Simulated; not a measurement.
`[CH3][Al]([F])[CH2][SiH3]` + `NC(Cl)=[Se]` → `[SiH3]NC(Cl)=[Se]` + `[CH3][Al]([CH3])[F]`  (ligand exchange at the Si–C bond)

Program: an electronic-structure code. Geometries: PBE0-D4/def2-TZVP. ΔE: electronic, gas phase. CCSD(T)/CBS adds triple-zeta CCSD(T) − MP2 to the extrapolated MP2 energy (def2 sets, frozen cores). Functionals use def2-TZVPP. B3LYP here is the variant with VWN-RPA as its local correlation; programs differ in this. For Se outer-core shells are correlated without core-valence functions, which leaves a few kJ/mol of doubt a bond. Scalar relativity is left out up to krypton. Each species was taken in one conformer, which may not be the lowest.

```
          level  ΔE (kJ/mol)  difference from CCSD(T)/CBS
         PBE-D4        -30.9                          7.5
       B3LYP-D4        -38.8                         -0.4
        ωB97M-V        -34.9                          3.5
         B2PLYP        -38.8                         -0.4
         r2SCAN        -32.9                          5.5
  HF/def2-TZVPP        -36.9                          1.5
CCSD/def2-TZVPP        -37.5                          0.9
  HF/def2-QZVPP        -37.4                          1.0
   HF/CBS(def2)        -37.5                          0.9
 CCSD/CBS(def2)        -37.6                          0.8
    CCSD(T)/CBS        -38.4                            0
```

Largest T1 diagnostic among the species: 0.016.

The D4 term adds −3.0 kJ/mol with B3LYP and −1.5 kJ/mol with PBE0; it sums over pairs of atoms, weighted by their polarisabilities, and B3LYP, whose exchange is more repulsive, gets the larger term.

CCSD(T)/CBS has its own doubt, a few kJ/mol and more with outer-core shells, so smaller differences from it don't rank the levels.

Wall-clock times of runs on species here (6 to 13 atoms): PBE-D4/def2-TZVPP single point (4 runs), 2.2 to 5 s each; B3LYP-D4/def2-TZVPP single point (4 runs), 4.4 to 10 s each; B97M-V/def2-TZVPP single point (3 runs), 7 to 12 s each; MP2/def2-QZVPP single point (4 runs), 16 to 47 s each; PBE0-D4/def2-TZVP relaxation (4 runs), 20 s to 5.7 min each; CCSD(T)/def2-TZVPP single point (4 runs), 62 s to 6.4 min each. They ran on 2 to 4 threads of various AMD EPYC and Arm Neoverse processors (where recorded). Some hosts were shared, and the program was a development build.
